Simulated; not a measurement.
Results of a calculation; reference values are marked as such.
All-electron atom: Pa+ in [Rn] 5f2 7s2. Code: a radial shooting solver on a logarithmic mesh with Libxc functionals. Model: Dirac Kohn-Sham, LDA (Slater exchange, Perdew-Wang correlation), spin-unpolarised, spherical densities, point nucleus; open shells fill j = l - 1/2 first.

Unscreened Slater integrals over Kohn-Sham orbitals (eV). Large and small components are both included. Empty in this configuration: 5f7/2.

integral           value
F0(5f5/2,5f5/2)   16.241
F2(5f5/2,5f5/2)   7.8693
F4(5f5/2,5f5/2)   5.0557
F0(5f5/2,7s1/2)   8.1184
G3(5f5/2,7s1/2)  0.69458
F0(5f5/2,6p3/2)   13.894
F2(5f5/2,6p3/2)   6.3906
G2(5f5/2,6p3/2)   4.6411
G4(5f5/2,6p3/2)   3.3498
F0(5f5/2,6p1/2)   15.102
G2(5f5/2,6p1/2)   5.7978
F0(5f5/2,5f7/2)   16.000
F2(5f5/2,5f7/2)   7.7356
F4(5f5/2,5f7/2)   4.9646
G2(5f5/2,5f7/2)   7.7284
G4(5f5/2,5f7/2)   4.9610
G6(5f5/2,5f7/2)   3.6101
F0(7s1/2,7s1/2)   6.5482
F0(7s1/2,6p3/2)   7.9064
G1(7s1/2,6p3/2)  0.97184
F0(7s1/2,6p1/2)   8.0418
G1(7s1/2,6p1/2)  0.59640
F0(7s1/2,5f7/2)   8.0882
G3(7s1/2,5f7/2)  0.74169
F0(6p3/2,6p3/2)   12.745
F2(6p3/2,6p3/2)   6.9589
F0(6p3/2,6p1/2)   13.509
G2(6p3/2,6p1/2)   6.9831
F0(6p3/2,5f7/2)   13.752
F2(6p3/2,5f7/2)   6.3916
G2(6p3/2,5f7/2)   4.7421
G4(6p3/2,5f7/2)   3.4059
F0(6p1/2,6p1/2)   14.497
F0(6p1/2,5f7/2)   14.921
G4(6p1/2,5f7/2)   4.1383
F0(5f7/2,5f7/2)   15.767
F2(5f7/2,5f7/2)   7.6123
F4(5f7/2,5f7/2)   4.8817
F6(5f7/2,5f7/2)   3.5508

The run behind this needed 0.28 s of wall time on one thread (processor not recorded).
